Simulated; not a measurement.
Breaking the Sn1–Cl3 bond in ClHSn (SMILES [Cl][SnH]) (multiplicity 1 held, fragments rigid). Energies count from the point at 2.396 Å.
Geometry at that point (charge 0, multiplicity 1):
| atom | x (Å) | y (Å) | z (Å) |
|---|---|---|---|
| Sn | -0.3048 | -0.3003 | 0.4177 |
| H | -1.4223 | -0.9435 | -0.8190 |
| Cl | 0.9802 | 0.9387 | -1.1802 |

| level | energy at R = 7.667 Å (kcal/mol) | cost |
|---|---|---|
| R-HF/def2-TZVPP | 125.69 | - |
| U-HF/def2-TZVPP | 65.22 | - |
| R-PBE/def2-TZVPP | 88.29 | ×1 |
| R-r2SCAN/def2-TZVPP | 96.19 | ×5 |
| U-r2SCAN/def2-TZVPP | 84.99 | - |
| R-B3LYP/def2-TZVPP | 96.94 | ×1 |
| U-B3LYP/def2-TZVPP | 83.23 | - |
| R-wB97X-V/def2-TZVPP | 127.56 | ×2 |
| U-wB97X-V/def2-TZVPP | 94.63 | - |
| R-MP2/def2-TZVPP | 122.36 | - |
| R-CCSD(T)/def2-TZVPP | -233.61 | ×4 |
| U-CCSD(T)/def2-TZVPP | 89.55 | - |
| SC-NEVPT2 on CASSCF(6,4)/def2-TZVPP | 88.62 | - |
| FIC-MRCISD+Q on CASSCF(6,4)/def2-TZVPP | 88.60 | - |

The rows run from -233.61 (R-CCSD(T)/def2-TZVPP) to 127.56 kcal/mol (R-wB97X-V/def2-TZVPP). The negative R-CCSD(T) value is a failure of the method, not the bond's true energy: coupled cluster on a closed-shell reference breaks down at so long a bond and its curve turns over, while U-CCSD(T) and the two multireference levels give 88.60 to 89.55 kcal/mol. The 3 U-functionals in def2-TZVPP without D3 or D4 span 11.40, from U-B3LYP to U-wB97X-V.

Restricted levels (R-, RO-) in cc, def2 and unpolarised 6-31G sets keep to the state of the molecule at rest. U- levels take the lowest unrestricted solution at each point, which mixes spins at long bonds. Active spaces are followed from a long bond inwards. Curves can end on different states.

Correlated levels freeze the cores. Filled d and f shells under p-block atoms count as core.

Doubts at one or more of the structures used: a restricted determinant that unrestricted orbitals would lower (R-HF/def2-TZVPP, R-PBE/def2-TZVPP, R-r2SCAN/def2-TZVPP, R-B3LYP/def2-TZVPP, R-wB97X-V/def2-TZVPP, R-MP2/def2-TZVPP, R-CCSD(T)/def2-TZVPP); a spin-contaminated determinant (U-HF/def2-TZVPP, U-r2SCAN/def2-TZVPP, U-B3LYP/def2-TZVPP, U-wB97X-V/def2-TZVPP, U-CCSD(T)/def2-TZVPP); other coupled-cluster roots lie near (R-CCSD(T)/def2-TZVPP); T1 above 0.05 (R-CCSD(T)/def2-TZVPP); active orbitals that take no part (SC-NEVPT2 on CASSCF(6,4)/def2-TZVPP, FIC-MRCISD+Q on CASSCF(6,4)/def2-TZVPP).

Run with Gaussian orbitals. Each number belongs to the level named beside it. In def2 rows elements past Kr take small-core potentials, without spin–orbit coupling.

Costs are rough ratios of core time to R-PBE/def2-TZVPP (about 4 s over the structures, on one shared machine); a dash marks a level with no comparable run of its own.
